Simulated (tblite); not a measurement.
C3H10O2Si3.
SMILES with atom numbers: `[O:1]=[CH:2][SiH2:3][O:4]/[C:5]([SiH3:6])=[CH:7]\[SiH3:8]` (hydrogens: H9 on C2; H10, H11 on Si3; H12, H13, H14 on Si6; H15 on C7; H16, H17, H18 on Si8)

Structure optimised with GFN2-xTB, isolated species.

(1) Give the optimised bond lengths and angles.

## Answers

(1) 
```
                     bond  length (Å)
                    O1=C2       1.204
                   C2–Si3       1.911
                   Si3–O4       1.612
                    O4–C5       1.368
                   C5–Si6       1.891
                    C5=C7       1.336
                   C7–Si8       1.882
                    C2–H9       1.113
         Si3–H10, Si3–H11       1.464
Si6–H12, Si6–H13, Si6–H14       1.463
                   C7–H15       1.078
Si8–H16, Si8–H17, Si8–H18       1.465
```

Bonds in one row agree within 0.01 Å and their mean is given. A selection of angles:
```
      angle  degrees
  O1–C2–Si3    123.3
   O1–C2–H9    119.2
  Si3–C2–H9    117.5
  C2–Si3–O4     99.7
 C2–Si3–H10    110.4
 C2–Si3–H11    110.7
 O4–Si3–H10    112.6
H10–Si3–H11    110.1
  Si3–O4–C5    135.4
  O4–C5–Si6    119.2
   O4–C5–C7    116.0
  Si6–C5–C7    124.8
 C5–Si6–H12    106.8
 C5–Si6–H13    109.0
H12–Si6–H13    110.9
H13–Si6–H14    109.8
  C5–C7–Si8    120.4
  C5–C7–H15    118.1
 Si8–C7–H15    121.5
 C7–Si8–H16    109.9
 C7–Si8–H17    107.7
H16–Si8–H17    109.7
```

Torsions: O1–C2–Si3–O4 179° (antiperiplanar); C2–Si3–O4–C5 -179° (antiperiplanar); Si3–O4–C5–Si6 12° (synperiplanar); O4–C5–C7–Si8 0° (synperiplanar). The mirror-image conformer, all signs reversed, is as good.

The 2 C–O bonds span 1.204 Å (O1=C2, drawn double) to 1.368 Å (O4–C5, drawn single), a spread of 0.164 Å. Of the pairs four or more bonds apart, Si3···H14 is among the closest relative to their van der Waals radii: 3.34 Å, 101 % of the sum of Bondi's values. The 3 C–Si bonds span 1.882 Å (C7–Si8, drawn single) to 1.911 Å (C2–Si3, drawn single), a spread of 0.029 Å. Si3 (oxygen-bound silicon) is distorted tetrahedral (angles from 99.7° to 113.0°). Si6 (SiH3 silicon) is tetrahedral (angles from 106.8° to 111.2°). Si8 (SiH3 silicon) is tetrahedral (angles from 107.7° to 109.9°). O4 (silyl ether oxygen) is bent (angle 135.4°).

Point group: C1 (no symmetry element, even within 0.4 Å). Its GFN2-xTB frequencies are all real (lowest 30 cm⁻¹). One conformer, not necessarily the lowest. 3 starts were optimised and ended at 0.00, 1.49 and 2.00 kcal/mol (GFN2-xTB); the lowest of these is shown.

On one thread of an Arm Neoverse N1 (shared host), this took 2.7 s. These figures are those of the optimisation.

All values are computed, not measured.
